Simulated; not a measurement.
SnMeEt3 (C7H18Sn). Charge 0, multiplicity 3. Geometry r2SCAN-D4/def2-SVP, that of the neutral singlet; atoms count from 1.

| atom | x (Å) | y (Å) | z (Å) |
| --- | --- | --- | --- |
| Sn1 | -0.0131 | 0.0015 | -0.0188 |
| C2 | -0.8612 | 0.8754 | -1.8140 |
| H3 | -1.7705 | 0.3328 | -2.1145 |
| H4 | -0.1391 | 0.8295 | -2.6434 |
| H5 | -1.1265 | 1.9297 | -1.6419 |
| C6 | -1.4565 | 0.1969 | 1.6008 |
| C7 | -2.7901 | -0.4849 | 1.3013 |
| H8 | -1.6003 | 1.2748 | 1.7907 |
| H9 | -0.9960 | -0.2201 | 2.5132 |
| H10 | -3.5103 | -0.3685 | 2.1303 |
| H11 | -3.2691 | -0.0691 | 0.3989 |
| H12 | -2.6683 | -1.5679 | 1.1316 |
| C13 | 1.8240 | 1.0634 | 0.4745 |
| C14 | 1.6039 | 2.5497 | 0.7483 |
| H15 | 2.5261 | 0.9185 | -0.3649 |
| H16 | 2.2776 | 0.5637 | 1.3480 |
| H17 | 2.5479 | 3.0717 | 0.9850 |
| H18 | 1.1610 | 3.0654 | -0.1203 |
| H19 | 0.9241 | 2.7133 | 1.6013 |
| C20 | 0.4150 | -2.1010 | -0.3954 |
| C21 | 1.4680 | -2.3145 | -1.4809 |
| H22 | -0.5362 | -2.5899 | -0.6687 |
| H23 | 0.7341 | -2.5551 | 0.5589 |
| H24 | 1.6620 | -3.3860 | -1.6650 |
| H25 | 1.1597 | -1.8741 | -2.4441 |
| H26 | 2.4337 | -1.8551 | -1.2109 |

In the def2 sets Sn takes a core potential; there is no spin–orbit coupling. At PBE0-D4/def2-TZVP a singlet of charge 0 lies 6.11 eV below the triplet at the same geometry.

(1) Estimate the Mulliken populations from the PBE0/def2-TZVP orbitals of the program.

(2) Where does the spin sit?

(3) And the Mayer bond orders between heavy atoms (over 0.3)?

## Answers

(1) 
```csv
atom,charge (e),spin (α − β)
Sn1,0.28,0.89
C2,-0.52,-0.09
H3,0.09,0.06
H4,0.09,0.05
H5,0.10,0.06
C6,-0.32,0.01
C7,-0.33,-0.05
H8,0.09,0.05
H9,0.09,0.05
H10,0.12,0.01
H11,0.11,0.02
H12,0.09,0.05
C13,-0.29,0.01
C14,-0.40,0.03
H15,0.08,0.04
H16,0.08,0.06
H17,0.14,0.02
H18,0.13,0.00
H19,0.13,0.00
C20,0.28,0.15
C21,-0.31,-0.07
H22,-0.03,0.21
H23,-0.02,0.21
H24,0.14,0.09
H25,0.10,0.06
H26,0.09,0.07
```
Mulliken values depend strongly on the basis.

(2) Summed by element: Sn 0.89, C -0.02, H 1.13, of 2 unpaired in all. Largest on single atoms: Sn1 0.89, H22 0.21, H23 0.21.

(3) Sn1–C2 0.61 (2.17 Å); Sn1–C6 0.56 (2.18 Å); Sn1–C13 0.51 (2.18 Å); C6–C7 1.02 (1.53 Å); C13–C14 0.97 (1.53 Å); C20–C21 1.12 (1.53 Å).
